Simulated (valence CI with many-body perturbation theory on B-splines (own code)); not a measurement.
## Energy levels of Th⁶⁹⁺

Method: valence CI with perturbative core correlation (CI+MBPT): three valence electrons over a frozen Dirac-Fock core [Ar], radial functions for each j: 9 s, 9 p, 10 d, 8 f, 5 g, 3 h, 1 i, with the one-electron correlation potential Σ1 (screened to all orders), the two-electron term Σ2, the three-electron term Σ3, Breit, model QED; selected single and double excitations, second order for the rest (own B-spline code, finite nucleus).

No measured spectrum was set against this ion. As an estimate, large intervals hold to a few tenths of a per cent, small ones and those within an open d or f shell to about a per cent. The list stops below the first excitations out of the core. Only levels of the ground parity were solved; by the run's estimate the other parity begins above the list, which can be wrong where configurations are misplaced.

Levels 1 to 7 of 7, with energies above the lowest level, (3d3/2^3) J=3/2. "Leading %" is the weight of the configuration and term that name the level; weights of strongly mixed levels are sums over their largest components and can fall short. In the jj column 3d3/2^4 stands for four electrons in 3d with j = 3/2. Lifetimes count E1, E2, E3, M1 and M2 decay at the calculated energies, and are blank where another channel may lead or the interval is too uncertain; long ones can be off by a factor of two.

```csv
No.,Configuration,Term,J,E (cm⁻¹),Leading %,Leading jj,Lifetime,Second component
1,3d3,2D,3/2,0,43,3d3/2^3 (100 %),,39 % 3d3 4F
2,3d3,4F,5/2,1410500,78,3d3/2^2 3d5/2 (100 %),16.7 ns,19 % 3d3 2D
3,3d3,4P,3/2,1472400,38,3d3/2^2 3d5/2 (100 %),21.4 ns,35 % 3d3 4F
4,3d3,2H,9/2,1501500,50,3d3/2^2 3d5/2 (100 %),,40 % 3d3 2G
5,3d3,2G,7/2,1513500,51,3d3/2^2 3d5/2 (99 %),36.2 μs,25 % 3d3 4F
6,3d3,4P,1/2,1528400,55,3d3/2^2 3d5/2 (100 %),58.3 ns,45 % 3d3 2P
7,3d3,2D,5/2,1787400,52,3d3/2^2 3d5/2 (99 %),273 ns,25 % 3d3 2F
```

The ionisation energy to 3d2 3F_2 of the next ion comes out as 8354.7 eV (NIST: 8350 ± 50 eV (theoretical)). All 7 levels together are meant to be complete up to 2439100 cm⁻¹.

The calculation behind this needed 37 s of wall time on one thread of AMD EPYC 7B13 (Zen 3). The host was shared with other jobs, which can slow a run.
